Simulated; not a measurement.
Steps of a relaxation of C4HF5 (`FC1=CC(F)(F)C1(F)F`) with RKS PBE0-D4/def2-TZVP.

```sh
$ dft run in.yaml --threads 4 --pin off --events-out ev --progress --plain --max-ram 11315MiB
```

```yaml
crystal:
  periodic: [false, false, false]
  atoms:
    - {symbol: F, position_ang: [1.607538, -1.637096, -0.879102]}
    - {symbol: C, position_ang: [0.788799, -0.687281, -0.479769]}
    - {symbol: C, position_ang: [0.579209, 0.589542, -0.875097]}
    - {symbol: C, position_ang: [-0.513040, 0.786448, 0.150454]}
    - {symbol: F, position_ang: [-1.759771, 0.998435, -0.346185]}
    - {symbol: F, position_ang: [-0.282206, 1.723967, 1.103838]}
    - {symbol: C, position_ang: [-0.254728, -0.698710, 0.620660]}
    - {symbol: F, position_ang: [-1.299051, -1.544679, 0.461460]}
    - {symbol: F, position_ang: [0.206642, -0.828305, 1.887029]}
    - {symbol: H, position_ang: [1.009807, 1.246679, -1.640388]}
basis:
  gaussian: {orbitals: def2-TZVP}
hamiltonian: {xc: pbe0, dispersion: d4}
relax: {f_tol: 0.005, max_steps: 150}
```

Positions (Å) and forces (eV/Å) along the path, 6 of 6 steps:

```xyz
10
step=1 energy=-17736.8493 eV
F     1.608   -1.637   -0.879   -0.464    0.502    0.254
C     0.789   -0.687   -0.480   -0.083    0.679   -0.228
C     0.579    0.590   -0.875    0.114   -0.742    0.218
C    -0.513    0.786    0.150   -0.047   -0.010    0.006
F    -1.760    0.998   -0.346    0.625   -0.008    0.304
F    -0.282    1.724    1.104   -0.183   -0.417   -0.504
C    -0.255   -0.699    0.621    0.006   -0.041    0.017
F    -1.299   -1.545    0.461    0.584    0.402    0.158
F     0.207   -0.828    1.887   -0.297   -0.011   -0.661
H     1.010    1.247   -1.640   -0.255   -0.353    0.435
10
step=2 energy=-17736.8982 eV
F     1.599   -1.623   -0.869   -0.164    0.161    0.101
C     0.784   -0.679   -0.477   -0.029    0.167   -0.059
C     0.575    0.582   -0.871    0.016   -0.212    0.092
C    -0.510    0.783    0.150   -0.049    0.030   -0.026
F    -1.748    1.002   -0.342    0.238   -0.010    0.126
F    -0.279    1.718    1.093   -0.063   -0.170   -0.184
C    -0.254   -0.695    0.616    0.033   -0.059    0.023
F    -1.286   -1.541    0.458    0.213    0.164    0.055
F     0.204   -0.831    1.873   -0.120    0.005   -0.241
H     0.999    1.231   -1.627   -0.074   -0.076    0.112
10
step=3 energy=-17736.9043 eV
F     1.595   -1.617   -0.862    0.002   -0.015    0.010
C     0.782   -0.675   -0.476    0.006    0.003   -0.005
C     0.572    0.579   -0.870    0.003   -0.002   -0.004
C    -0.509    0.780    0.148   -0.022   -0.005   -0.011
F    -1.742    1.002   -0.338    0.001    0.004    0.005
F    -0.277    1.712    1.087    0.010    0.008    0.009
C    -0.252   -0.693    0.613    0.011    0.007    0.007
F    -1.280   -1.536    0.455   -0.007   -0.010   -0.007
F     0.201   -0.830    1.866   -0.001   -0.003    0.003
H     0.993    1.228   -1.622   -0.004    0.013   -0.006
10
step=4 energy=-17736.9044 eV
F     1.596   -1.618   -0.860   -0.001   -0.006    0.008
C     0.783   -0.675   -0.475    0.001    0.006   -0.009
C     0.572    0.579   -0.870    0.007   -0.004   -0.001
C    -0.509    0.780    0.148   -0.017   -0.006   -0.012
F    -1.743    1.004   -0.336    0.000    0.004    0.004
F    -0.275    1.712    1.087    0.007    0.002    0.003
C    -0.252   -0.693    0.613    0.013    0.004    0.009
F    -1.279   -1.537    0.454   -0.003   -0.002   -0.006
F     0.200   -0.831    1.866   -0.003   -0.003    0.004
H     0.991    1.228   -1.624   -0.004    0.006    0.000
10
step=5 energy=-17736.9044 eV
F     1.598   -1.618   -0.855   -0.001    0.006   -0.001
C     0.784   -0.675   -0.475    0.000    0.001    0.000
C     0.570    0.578   -0.872    0.000   -0.002   -0.001
C    -0.509    0.780    0.148    0.001   -0.002   -0.002
F    -1.744    1.006   -0.333    0.003   -0.001    0.002
F    -0.271    1.711    1.087    0.000   -0.001   -0.001
C    -0.252   -0.693    0.612    0.001    0.002    0.005
F    -1.279   -1.538    0.450    0.001    0.001   -0.001
F     0.197   -0.832    1.867   -0.004    0.001   -0.006
H     0.987    1.229   -1.626   -0.002   -0.005    0.003
10
step=6 energy=-17736.9045 eV
F     1.600   -1.617   -0.854    0.000    0.000    0.000
C     0.784   -0.675   -0.474    0.000    0.000    0.001
C     0.570    0.578   -0.873    0.000   -0.001    0.000
C    -0.509    0.780    0.148   -0.001    0.002   -0.001
F    -1.744    1.006   -0.332    0.000    0.000    0.001
F    -0.270    1.711    1.087    0.000    0.000    0.000
C    -0.252   -0.693    0.612    0.002   -0.002    0.000
F    -1.279   -1.537    0.449    0.000    0.000    0.000
F     0.196   -0.833    1.867    0.000    0.000    0.000
H     0.986    1.228   -1.627    0.000    0.000    0.000
```

It took 28 s on 4 threads of an AMD EPYC 9R14 on a shared host, with 1 GiB of host memory at the peak.
